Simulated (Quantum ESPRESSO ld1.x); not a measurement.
The numbers below are computed, except where a source is named.
Question: The aim is the thorium ion Th2+ in [Rn] 5f1 6d1. What will ld1.x (Quantum ESPRESSO 7.5) do with this input?

```
 &input
    zed=90.0,
    iswitch=1,
    rel=2,
    lsd=1,
    dft='PBESOL',
    config='[Rn] 5f1 6d1',
    verbosity='high',
    lsmall=.true.,
    prefix='ld1',
    max_out_wfc=37,
    file_charge='ld1.rho',
 /
```

Answer: Refused. The program stops in ld1_readin with "local spin density and spin-orbit not allowed": spin polarisation goes with rel = 0 or 1 alone.

Output (excerpt):

```
     Program LD1 v.7.5 starts

 %%%%%%%%%%%%%%%%%%%%%%%%%%%%%%%%%%%%%%%%%%%%%%%%%%%%%%%%%%%%%%%%%%%%%%%%%%%%%%
     Error in routine ld1_readin (1):
     local spin density and spin-orbit not allowed
 %%%%%%%%%%%%%%%%%%%%%%%%%%%%%%%%%%%%%%%%%%%%%%%%%%%%%%%%%%%%%%%%%%%%%%%%%%%%%%

     stopping ...
```

Run on one thread of a shared host, so times are rough (Intel(R) Xeon(R) Processor @ 2.60GHz): 0.49 s of CPU time, 0.52 s wall.
